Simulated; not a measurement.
PBE-D3(BJ) against CCSD(T) for BaH2, multiplicity 1. Each level is taken at its own relaxed geometries (where no basis is named, def2-TZVP with def2 ECPs; no orbitals frozen; DFT functionals carry a dispersion term only where D3 is named).

The structure compared is the lowest at CCSD(T) among those that both levels reach and that pass the checks made (modes over 15 cm⁻¹, clear bonding, no singlet with degenerate open orbitals and, where defined, T1 under 0.022 for singlets or 0.03 for open shells and <S²> within 0.1 of the pure value). Its geometry at PBE-D3(BJ):

```xyz
3

Ba     0.0000     0.0000    -0.8686
H      1.8495     0.0000     0.4342
H     -1.8495     0.0000     0.4342
```
Charge 0, spin multiplicity 1.

```csv
quantity,HF,PBE-D3(BJ),PBE0-D3(BJ),MP2,CCSD(T)
mean Ba–H bond (Å),2.340,2.262,2.259,2.274,…
highest mode (cm⁻¹),1122,1146,1168,1152,…
harmonic zero-point energy (kcal/mol),3.58,3.75,3.80,3.70,…
```

### Question
Estimate the withheld CCSD(T) values from the levels shown.

### Answer

- mean Ba–H bond (Å), CCSD(T): 2.277
- highest mode (cm⁻¹), CCSD(T): 1126
- harmonic zero-point energy (kcal/mol), CCSD(T): 3.62

PBE-D3(BJ) − CCSD(T): mean Ba–H bond (Å) -0.014; highest mode (cm⁻¹) +20; harmonic zero-point energy (kcal/mol) +0.13.

The ab initio and DFT runs are restricted. Only some starts were tried; other isomers or loose complexes may lie lower. Modes are matched by rank, not by symmetry. 

CCSD(T) is a level with limits of its own, so these are differences from it and not errors. Differences are taken before rounding.
CCSD(T): Frozen orbitals beyond the core potentials: 0.
Bonds are judged by distance (1.2 times the sum of covalent radii, 1.32 for bridging hydrogen, 1.5 where pieces are held stiffly; atoms across a flat four-ring of two O, N, S or halogen bridges, and doubly bridged s-block atoms, are not joined).
